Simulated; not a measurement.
The numbers below are computed, except where a source is named.
The einsteinium ion Es3+, configuration [Rn] 5f9.25 7s0.75 (fractional occupations, a model configuration). Code: a radial shooting solver on a logarithmic mesh with Libxc functionals. Model: scalar-relativistic Kohn-Sham, r2SCAN, spin-unpolarised, spherical densities, finite nucleus; meta-GGA in the generalised Kohn-Sham scheme; Fermi nuclear charge, rms radius 5.85 fm (estimated from 0.836 A^(1/3) + 0.57 fm).

Normalised radial functions P(r) = r R(r), r in bohr:

r	5p	5d
0.001101	0.0088	0.0001
0.001505	0.0143	0.0001
0.002056	0.0232	0.0003
0.002808	0.0374	0.0006
0.003836	0.0598	0.0014
0.005241	0.0943	0.0031
0.00716	0.1451	0.0068
0.009704	0.2137	0.0146
0.01326	0.3019	0.0312
0.01811	0.3932	0.0644
0.02474	0.4490	0.1260
0.0338	0.4025	0.2285
0.04618	0.1823	0.3711
0.06309	-0.2060	0.5107
0.08619	-0.5659	0.5338
0.1177	-0.5233	0.2887
0.1596	0.0851	-0.2267
0.218	0.7959	-0.7165
0.2978	0.6474	-0.6122
0.4069	-0.4845	0.2297
0.5559	-1.4295	1.1385
0.7594	-1.2829	1.3154
1.037	-0.5830	0.8284
1.417	-0.1388	0.3108
1.936	-0.0159	0.0670
2.624	-0.0008	0.0077
3.585	0.0000	0.0003
4.898	0.0000	0.0000
6.691	0.0000	0.0000
9.141	0.0000	0.0000

5p: eigenvalue -313.80 eV, 3 radial nodes at r = 0.0541, 0.154, 0.362 bohr, <r> = 0.655 bohr, 90 % of the charge inside 0.929 bohr. 5d: eigenvalue -170.49 eV, 2 radial nodes at r = 0.141, 0.379 bohr, <r> = 0.755 bohr, 90 % of the charge inside 1.10 bohr.

The calculation behind this took 0.22 s of wall time on one thread of Arm Neoverse N1. The host was shared with other jobs, which can slow a run.
